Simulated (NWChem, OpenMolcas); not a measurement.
**A ladder of methods for C3H7B (SMILES C=CBC)**

The species is C3H7B (11 atoms), meant as a singlet with charge 0. As SMILES, `C=CBC`. Geometry: relaxed at PBE0-D4/def2-TZVP. This is one conformer, not always the lowest.

Quantity: the HOMO–LUMO gap, in eV. The values are calculated.

```json
{"level": "SVWN5/6-31G* (spherical functions)", "kind": "LDA", "program": "OpenMolcas", "value (eV)": "4.55"}
{"level": "BLYP/6-31G* (spherical functions)", "kind": "GGA", "program": "OpenMolcas", "value (eV)": "4.58"}
{"level": "PBE/6-31G* (spherical functions)", "kind": "GGA", "program": "OpenMolcas", "value (eV)": "4.61"}
{"level": "TPSS/6-31G* (spherical functions)", "kind": "meta-GGA", "program": "OpenMolcas", "value (eV)": "4.77"}
{"level": "BHLYP/6-31G* (spherical functions)", "kind": "global hybrid", "program": "OpenMolcas", "value (eV)": "8.76"}
{"level": "PBE0/6-31G* (spherical functions)", "kind": "global hybrid", "program": "OpenMolcas", "value (eV)": "6.70"}
{"level": "B3LYP/6-31G* (Cartesian functions)", "kind": "global hybrid", "program": "NWChem", "value (eV)": "6.25", "CPU time": "44 s"}
{"level": "B2PLYP/6-31G* (spherical functions)", "kind": "double hybrid", "program": "OpenMolcas", "value (eV)": "9.01"}
```

The values span 4.55 to 9.01 eV. Orbital gaps aren't excitation energies, and those of double hybrids come from the SCF part alone; they tend to grow with the share of exact exchange. CPU times are rough (shared hosts).

Hardware for the timed runs behind this: one thread of Intel Xeon 6975P-C (Granite Rapids) or Intel Xeon at 2.6 GHz (Ice Lake). The machines were shared with other jobs.
